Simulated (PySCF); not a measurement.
C3H8OSi. Atoms are numbered in the order given.

```xyz
13

O      0.0283     1.6645     0.0800
C     -0.2007     0.2710     0.0428
Si     1.3499    -0.7465    -0.2927
C     -1.2254    -0.1989     1.0420
C     -1.5724    -0.1855    -0.4214
H      0.1930     1.9590    -0.8264
H      1.0029    -2.1970    -0.3752
H      1.9474    -0.3146    -1.5931
H      2.3603    -0.5379     0.7831
H     -1.0784    -1.1576     1.5480
H     -1.6517     0.5910     1.6661
H     -1.6671    -1.1356    -0.9558
H     -2.2404     0.6076    -0.7691
```
Charge 0, spin multiplicity 1.

Geometry: B3LYP-D3(BJ)/def2-SVP. This is a generated structure with no PubChem entry under its InChIKey; it may be hypothetical. Other conformers were not sampled.

Computed with r2SCAN/def2-TZVP (PySCF).

Atomic charges (e):

```json
[
 {"atom": "O1", "meta-Löwdin": "-0.52", "Löwdin": "0.02", "IAO": "-0.54", "Mulliken": "-0.45"},
 {"atom": "C2", "meta-Löwdin": "0.00", "Löwdin": "-0.48", "IAO": "-0.06", "Mulliken": "0.09"},
 {"atom": "Si3", "meta-Löwdin": "0.46", "Löwdin": "0.30", "IAO": "0.60", "Mulliken": "0.21"},
 {"atom": "C4", "meta-Löwdin": "-0.24", "Löwdin": "-0.21", "IAO": "-0.29", "Mulliken": "-0.21"},
 {"atom": "C5", "meta-Löwdin": "-0.26", "Löwdin": "-0.23", "IAO": "-0.32", "Mulliken": "-0.27"},
 {"atom": "H6", "meta-Löwdin": "0.34", "Löwdin": "0.18", "IAO": "0.36", "Mulliken": "0.31"},
 {"atom": "H7", "meta-Löwdin": "-0.10", "Löwdin": "-0.04", "IAO": "-0.13", "Mulliken": "-0.05"},
 {"atom": "H8", "meta-Löwdin": "-0.10", "Löwdin": "-0.04", "IAO": "-0.13", "Mulliken": "-0.05"},
 {"atom": "H9", "meta-Löwdin": "-0.09", "Löwdin": "-0.04", "IAO": "-0.12", "Mulliken": "-0.04"},
 {"atom": "H10", "meta-Löwdin": "0.12", "Löwdin": "0.13", "IAO": "0.15", "Mulliken": "0.12"},
 {"atom": "H11", "meta-Löwdin": "0.14", "Löwdin": "0.14", "IAO": "0.17", "Mulliken": "0.11"},
 {"atom": "H12", "meta-Löwdin": "0.12", "Löwdin": "0.13", "IAO": "0.15", "Mulliken": "0.11"},
 {"atom": "H13", "meta-Löwdin": "0.13", "Löwdin": "0.13", "IAO": "0.16", "Mulliken": "0.12"}
]
```

Computed Mayer and Wiberg (Löwdin basis) orders of the bonds:
```tsv
bond	Mayer	Wiberg
O1–C2	0.98	1.54
C2–Si3	1.02	1.08
C2–C4	0.89	1.22
C2–C5	0.90	1.21
C4–C5	1.00	1.29
O1–H6	0.89	1.01
Si3–H7	0.93	0.94
Si3–H8	0.94	0.95
Si3–H9	0.95	0.95
C4–H10	0.96	0.87
C4–H11	0.95	0.86
C5–H12	0.95	0.87
C5–H13	0.95	0.86
```
